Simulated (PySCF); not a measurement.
F3Ge, charge +1, singlet, geometry from GFN2-xTB (a state made from the parent by changing its charge). Base run: DF-B3LYP/3-21G run with PySCF.

PySCF was given this input:
```python
from pyscf import gto, scf, dft

mol = gto.Mole()
mol.atom = '''
    F    -1.069555   -1.297311    0.037321
    Ge    0.000000    0.000000   -0.000000
    F     1.658496   -0.277901   -0.022770
    F    -0.588941    1.575212   -0.014551
'''
mol.basis = '3-21g'
mol.charge = 1
mol.spin = 0
mol.verbose = 4
mol.build()

mf = dft.RKS(mol)
mf.xc = 'b3lyp'
mf = mf.density_fit(auxbasis='def2-universal-jkfit')
mf.kernel()
```

Each row names what was changed in the base input (with any setting that the change needs).

```csv
change,basis functions,E (Eh),HOMO (eV),HOMO-LUMO gap (eV)
base,49,-2364.61949,-18.65,7.46
basis = LANL2DZ,35,-302.99453,-19.81,7.55
basis = cc-pVDZ,69,(withheld),(withheld),(withheld)
basis = pc-1,69,-2376.12395,-19.77,7.88
basis = def2-SV(P),74,-2375.76501,-19.48,7.79
basis = 6-31G**,74,-2375.96915,-19.33,7.71
basis = 6-311G**,(withheld),(withheld),(withheld),(withheld)
basis = aug-pcseg-1,105,-2375.98170,-19.69,7.92
basis = def2-SVPD,107,-2375.78792,-19.72,7.88
basis = cc-pVTZ,133,-2376.43599,-19.57,7.94
basis = pcseg-2,133,-2376.45504,-19.61,7.96
basis = def2-QZVP,(withheld),(withheld),-19.57,7.95
basis = def2-QZVPP,(withheld),(withheld),-19.57,7.95
```

Some entries are withheld; supply them.


- basis = cc-pVDZ, E (Eh): -2376.23880
- basis = cc-pVDZ, HOMO (eV): -19.40
- basis = cc-pVDZ, HOMO-LUMO gap (eV): 7.73
- basis = 6-311G**, basis functions: 98
- basis = 6-311G**, E (Eh): -2376.30829
- basis = 6-311G**, HOMO (eV): -19.58
- basis = 6-311G**, HOMO-LUMO gap (eV): 7.75
- basis = def2-QZVP, basis functions: 246
- basis = def2-QZVP, E (Eh): -2376.48096
- basis = def2-QZVPP, basis functions: 260
- basis = def2-QZVPP, E (Eh): -2376.48149

Totals compare only among sets that treat the same electrons; sets with core potentials leave the core out.
